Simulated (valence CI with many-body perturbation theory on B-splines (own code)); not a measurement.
## Hyperfine factors and g values of Fr XXXVIII

Calculated by valence CI with perturbative core correlation (CI+MBPT): four valence electrons over a frozen Dirac-Fock core [Kr] 4d10, a basis of 8 s, 8 p, 9 d, 9 f, 6 g, 3 h, 2 i functions for each j, with the one-electron correlation potential Σ1 (screened to all orders), the two-electron term Σ2, the three-electron term Σ3, Breit, model QED; selected single and double excitations, second order for the rest, scaled by the run's own slope (own B-spline code, finite nucleus).

No measured spectrum was set against this ion. As an estimate, large intervals hold to a few tenths of a per cent, small ones and those within an open d or f shell to about a per cent. Core correlation moves these levels by up to 6900 cm⁻¹, and in measured spectra 5 to 20 % of such shifts remained as error; rates that hang on mixing are uncertain with them. Only levels of the ground parity were solved; by the run's estimate the other parity begins above the list, which can be wrong where configurations are misplaced.

A/g_I is the dipole constant over the nuclear g factor μ/I (μ in nuclear magnetons, uniformly magnetised nucleus), B/Q the quadrupole constant per barn. Both hold the static response of the core; the bare values leave it out. Large factors of s and p1/2 electrons are usually good to 5 to 10 %; those of open d and f shells near neutrality can be off by tens of per cent, and small factors of p3/2, d and f electrons come from cancelling terms and can be off by a factor of two or in sign, in half-filled shells by more. B is blank for J = 1/2, where it vanishes, and for nearly pure S terms. Energies count from the lowest level. Levels with J = 0 are left out.

Levels are named by their leading jj configuration (3d3/2^4 stands for four electrons in 3d with j = 3/2), which in mixed levels can hold well under half, so a name can repeat and another be missing. Letters in brackets count levels of one name in rising energy.

| Level | E (cm⁻¹) | g | A/g_I (MHz) | A/g_I bare | B/Q (MHz/b) | B/Q bare |
| --- | --- | --- | --- | --- | --- | --- |
| (4f5/2^4) J=4 | 0.0 | 0.715 | 9950 | 9440 | -6060 | -5530 |
| (4f5/2^4) J=2 | 42855 | 0.874 | 9100 | 9070 | 6250 | 5720 |
| (4f5/2^3 4f7/2) J=5 [a] | 56600 | 0.926 | 7440 | 7400 | -4550 | -4170 |
| (4f5/2^3 4f7/2) J=4 [a] | 85585 | 0.977 | 7560 | 7740 | -7090 | -6450 |
| (4f5/2^3 4f7/2) J=6 [a] | 86041 | 0.999 | 6850 | 7020 | -1590 | -1500 |
| (4f5/2^3 4f7/2) J=1 [a] | 90601 | 0.203 | 18200 | 16800 | 1470 | 1330 |
| (4f5/2^3 4f7/2) J=7 | 97764 | 1.019 | 6810 | 7050 | 3070 | 2710 |
| (4f5/2^3 4f7/2) J=3 [a] | 101830 | 1.015 | 6970 | 7210 | -4560 | -4160 |
| (4f5/2^3 4f7/2) J=2 [a] | 104640 | 0.729 | 10300 | 9900 | -3640 | -3270 |
| (4f5/2^3 4f7/2) J=8 | 105200 | 1.031 | 6740 | 7020 | 8020 | 7150 |
| (4f5/2^3 4f7/2) J=3 [b] | 109080 | 1.020 | 6340 | 6530 | 6150 | 5620 |
| (4f5/2^3 4f7/2) J=2 [b] | 114200 | 1.427 | 1780 | 2930 | -2010 | -1920 |
| (4f5/2^3 4f7/2) J=5 [b] | 129160 | 1.105 | 5630 | 6050 | -539 | -631 |
| (4f5/2^2 4f7/2^2) J=6 [a] | 141540 | 0.958 | 6780 | 6800 | -883 | -795 |
| (4f5/2^3 4f7/2) J=4 [b] | 146890 | 1.196 | 4410 | 5020 | 10300 | 9320 |
| (4f5/2^2 4f7/2^2) J=7 [a] | 154260 | 1.037 | 6100 | 6320 | 1480 | 1290 |
| (4f5/2^2 4f7/2^2) J=8 [a] | 164000 | 1.071 | 5880 | 6200 | 5070 | 4490 |
| (4f5/2^3 4f7/2) J=1 [b] | 170000 | 1.489 | -1200 | -157 | 3040 | 2750 |
| (4f5/2^2 4f7/2^2) J=4 [a] | 171220 | 1.032 | 6400 | 6630 | -4030 | -3670 |
| (4f5/2^3 4f7/2) J=4 [c] | 173810 | 1.100 | 5670 | 6070 | -3570 | -3300 |
| (4f5/2^2 4f7/2^2) J=2 [a] | 175650 | 1.117 | 5200 | 5620 | 3840 | 3510 |
| (4f5/2^2 4f7/2^2) J=3 [a] | 178030 | 0.934 | 7280 | 7260 | -4880 | -4440 |
| (4f5/2^2 4f7/2^2) J=5 [a] | 178410 | 1.124 | 5220 | 5660 | 4270 | 3850 |
| (4f5/2^2 4f7/2^2) J=5 [b] | 181690 | 1.132 | 4850 | 5270 | 6160 | 5530 |
| (4f5/2^2 4f7/2^2) J=2 [b] | 181940 | 1.188 | 2990 | 3410 | 438 | 333 |
| (4f5/2^3 4f7/2) J=6 [b] | 184710 | 1.137 | 5490 | 6010 | 5560 | 4930 |
| (4f5/2^2 4f7/2^2) J=1 | 185950 | 1.028 | 6850 | 7130 | -827 | -774 |
| (4f5/2^2 4f7/2^2) J=3 [b] | 188560 | 1.239 | 3490 | 4160 | 364 | 297 |
| (4f5/2^2 4f7/2^2) J=9 | 193270 | 1.037 | 6240 | 6480 | 14900 | 13400 |
| (4f5/2^2 4f7/2^2) J=8 [b] | 194000 | 1.008 | 6560 | 6730 | 7770 | 7090 |
| (4f5/2^2 4f7/2^2) J=4 [b] | 198460 | 1.172 | 3890 | 4360 | 1710 | 1460 |
| (4f5/2^2 4f7/2^2) J=5 [c] | 199540 | 1.072 | 6250 | 6610 | -2360 | -2140 |
| (4f5/2^2 4f7/2^2) J=2 [c] | 200880 | 1.058 | 6570 | 6930 | 1530 | 1420 |
| (4f5/2^2 4f7/2^2) J=6 [b] | 204870 | 1.047 | 6110 | 6370 | 533 | 454 |
| (4f5/2^2 4f7/2^2) J=2 [d] | 205380 | 1.003 | 6960 | 7150 | 1280 | 1200 |
| (4f5/2^2 4f7/2^2) J=7 [b] | 213950 | 1.060 | 6210 | 6530 | 3990 | 3600 |
| (4f5/2^2 4f7/2^2) J=3 [c] | 220660 | 1.145 | 4810 | 5290 | 4800 | 4350 |
| (4f5/2^2 4f7/2^2) J=6 [c] | 221220 | 1.065 | 6110 | 6430 | -1880 | -1740 |

Run time: the run behind this took 4.6 min (wall time) on one thread of Intel Xeon at 2.3 GHz. The host was shared with other jobs, which can slow a run.
